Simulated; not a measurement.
No, configuration [Rn] 5f14 7s2.

Calculated with a radial shooting solver on a logarithmic mesh with Libxc functionals: scalar-relativistic Kohn-Sham, PBE, spin-polarised, spherical densities, finite nucleus; Fermi nuclear charge, rms radius 5.9 fm (estimated from 0.836 A^(1/3) + 0.57 fm); hard spherical wall at 1.5 bohr.

Energy parts (eV):
total: -992085.58
kinetic: 1237048.75
electron-nucleus: -2595262.78
Hartree: 382059.82
exchange-correlation: -15931.37

Orbitals (lengths in bohr, moments of r in powers of bohr; r(90%) holds 90 % of the orbital's charge):
1s: occ. 2; eigenvalue (eV) -149721.3; r(90%) 0.0218; <r^2> 0.0001927; <1/r> 149.8; <r> 0.01162
2s: occ. 2; eigenvalue (eV) -29003.42; r(90%) 0.0765; <r^2> 0.002838; <1/r> 35.39; <r> 0.04870
2p: occ. 6; eigenvalue (eV) -23046.89; r(90%) 0.0770; <r^2> 0.002707; <1/r> 27.63; <r> 0.04692
3s: occ. 2; eigenvalue (eV) -7404.415; r(90%) 0.186; <r^2> 0.01826; <1/r> 12.88; <r> 0.1261
3p: occ. 6; eigenvalue (eV) -5789.026; r(90%) 0.199; <r^2> 0.02054; <1/r> 10.74; <r> 0.1329
3d: occ. 10; eigenvalue (eV) -4604.838; r(90%) 0.188; <r^2> 0.01729; <1/r> 9.827; <r> 0.1217
4s: occ. 2; eigenvalue (eV) -1854.996; r(90%) 0.387; <r^2> 0.08283; <1/r> 5.634; <r> 0.2709
4p: occ. 6; eigenvalue (eV) -1331.660; r(90%) 0.428; <r^2> 0.1001; <1/r> 4.794; <r> 0.2970
4d: occ. 10; eigenvalue (eV) -881.4532; r(90%) 0.453; <r^2> 0.1086; <1/r> 4.313; <r> 0.3074
4f: occ. 14; eigenvalue (eV) -430.2859; r(90%) 0.457; <r^2> 0.1030; <1/r> 3.964; <r> 0.2976
5s: occ. 2; eigenvalue (eV) -306.3815; r(90%) 0.789; <r^2> 0.3480; <1/r> 2.560; <r> 0.5577
5p: occ. 6; eigenvalue (eV) -145.1014; r(90%) 0.915; <r^2> 0.4600; <1/r> 2.131; <r> 0.6410
5d: occ. 10; eigenvalue (eV) 3.4486; r(90%) 1.05; <r^2> 0.5942; <1/r> 1.793; <r> 0.7300
6s: occ. 2; eigenvalue (eV) 101.5967; r(90%) 1.24; <r^2> 0.9616; <1/r> 1.468; <r> 0.9387
5f: occ. 14; eigenvalue (eV) 148.1550; r(90%) 1.15; <r^2> 0.7508; <1/r> 1.495; <r> 0.8257
6p: occ. 6; eigenvalue (eV) 181.1700; r(90%) 1.27; <r^2> 0.9960; <1/r> 1.486; <r> 0.9479
6d: occ. 0; eigenvalue (eV) 279.6137; r(90%) 1.28; <r^2> 0.9712; <1/r> 1.565; <r> 0.9232
6f: occ. 0; eigenvalue (eV) 397.7825; r(90%) 1.29; <r^2> 0.8884; <1/r> 1.655; <r> 0.8670
7s: occ. 2; eigenvalue (eV) 491.5877; r(90%) 1.32; <r^2> 0.9553; <1/r> 1.756; <r> 0.9084
7p: occ. 0; eigenvalue (eV) 601.6905; r(90%) 1.33; <r^2> 0.9350; <1/r> 1.768; <r> 0.8943

The highest occupied level is 7s at 491.59 eV. The configuration is held as typed, so some empty levels lie below it. The pressure on the wall is 257000 GPa. The density falls to 0.001 e/bohr^3 at r = 1.49 bohr.

The calculation behind this took 0.29 s on one thread (processor not recorded).
